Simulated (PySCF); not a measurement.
**Am²⁺: excitation energy**

Am²⁺ [Rn] 5f7 (8S) → Am²⁺ [Rn] 5f6 6d1 (high-spin determinant), as a difference of total energies. Computed with PySCF 2.14 in cc-pVDZ-X2C (9s8p6d4f1g, 100 functions), with the spin-free X2C one-electron Hamiltonian (Gaussian nucleus). Correlated levels: valence: [Xe] 4f14 5d10 frozen; valence and next inner shell: [Kr] 4d10 4f14 frozen. The calculations carry no spin-orbit coupling.

```csv
method,excitation energy (eV)
UHF,2.765
LDA,4.571
PBE,4.397
PBE0,4.082
r2SCAN,4.118
MP2 (valence),4.166
SCS-MP2 (valence),3.581
MP2 (valence and next inner shell),4.179
SCS-MP2 (valence and next inner shell),3.642
```

How much does correlation contribute at MP2 (valence and next inner shell)?

4.179 − (2.765) = 1.414 eV, measured against UHF.

A first-order spin-orbit estimate (lowest level to lowest level, LS coupling) adds -1.079 eV.

One determinant can mix LS terms or lose the atom's symmetry, so its energy needn't be that of a pure term.
